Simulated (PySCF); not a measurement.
Compound: 3-hydroxypyridine, C5H5NO.
Bonds: O1–C2, C2–C3 (aromatic), C3–C4 (aromatic), C4–C5 (aromatic), C5–N6 (aromatic), N6–C7 (aromatic), C2–C7 (aromatic). Hydrogens: H8 on O1; H9 on C3; H10 on C4; H11 on C5; H12 on C7.

The geometry is computed with GFN2-xTB (gas phase).

(1) List the bond lengths, angles and torsions at this level.

## Answers

(1) 
| bond | length (pm) |
| --- | --- |
| O1–C2 | 135.7 |
| C2–C3 | 139.3 |
| C3–C4 | 138.2 |
| C4–C5 | 138.8 |
| C5–N6 | 132.1 |
| N6–C7 | 131.9 |
| C2–C7 | 139.3 |
| O1–H8 | 96.5 |
| C3–H9 | 107.9 |
| C4–H10 | 107.9 |
| C5–H11 | 108.1 |
| C7–H12 | 108.5 |

A selection of angles:
| angle | degrees |
| --- | --- |
| C2–O1–H8 | 110.0 |
| O1–C2–C3 | 119.2 |
| O1–C2–C7 | 122.9 |
| C3–C2–C7 | 117.9 |
| C2–C3–C4 | 118.6 |
| C2–C3–H9 | 119.3 |
| C4–C3–H9 | 122.1 |
| C3–C4–C5 | 118.7 |
| C3–C4–H10 | 120.6 |
| C5–C4–H10 | 120.7 |
| C4–C5–N6 | 123.0 |
| C4–C5–H11 | 121.5 |
| N6–C5–H11 | 115.6 |
| C5–N6–C7 | 118.6 |
| N6–C7–H12 | 115.9 |
| C2–C7–N6 | 123.3 |
| C2–C7–H12 | 120.8 |

Dihedral angles: H8–O1–C2–C3 180° (antiperiplanar).

Of the pairs four or more bonds apart, H8···H12 is among the closest relative to their van der Waals radii: 2.32 Å, 97 % of the sum of Bondi's values. The 6-membered ring C2–C3–C4–C5–N6–C7 has internal angles of 117.9° to 123.3° (sum 720°, against 720° for a flat polygon); it is planar, 0.00 Å rms from its mean plane, widest ring torsion 0°. N6 (pyridine-type nitrogen) is bent (angle 118.6°). The 7 heavy atoms lie in one plane (0.000 Å rms).

Point group: Cs (tolerance 0.08 Å). No GFN2-xTB frequencies stand behind this structure, so it isn't proved a minimum. One conformer, not necessarily the lowest (H–O1–C2–C3 180°).

Timing: the PBE0/pcSseg-1 NMR shielding run behind this (12 atoms in its input) took 14 s of wall time on one thread (processor not recorded).
